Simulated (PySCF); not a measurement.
Highest occupied level (eV) of eight silicon and germanium compounds: PBE beside HF, computed with PySCF for isolated molecules in the bases named; differences from unrounded values. The eight are the first of their class met in an unordered collection, after screening for sound electronic states; none was chosen by its value. Each molecule has one DFT geometry for both levels.

```
molecule                                                    basis      HF    PBE  difference
------------------------------------------------------  ---------  ------  -----  ----------
CH5FO2Si2, SMILES F[Si@H]1OCO[SiH2]1                    def2-TZVP  -11.14  -6.62        4.52
C₂H₅FO₂Si, SMILES [Si@@H](CC=O)(O)F                     def2-TZVP  -11.95  -6.51        5.44
1,3-azasiletidine (C₂H₇NSi), SMILES C1NC[SiH2]1         def2-TZVP   -9.97  -5.07        4.90
CH8FNSi2, SMILES N[C@H]([SiH3])[SiH2]F                  def2-TZVP  -10.94  -6.00        4.93
CH9NO2Si2, SMILES C(N[SiH3])[SiH](O)O                   def2-TZVP  -10.34  -5.77        4.57
Si(OH)3(SeH) (H₄O₃SeSi), SMILES O[Si]([SeH])(O)O        def2-TZVP   -9.80  -5.96        3.85
Si(F)(Cl)(Br)(NH2) (BrClFH2NSi), SMILES N[Si](F)(Cl)Br  def2-TZVP  -11.79  -6.90        4.89
CH₅F₂NOSi, SMILES N[Si@](F)(CF)O                        def2-TZVP  -11.78  -6.56        5.22
```

PBE lies below HF in 0 and above it in 8 of the eight; the mean signed difference is 4.79 and the largest 5.44 eV.
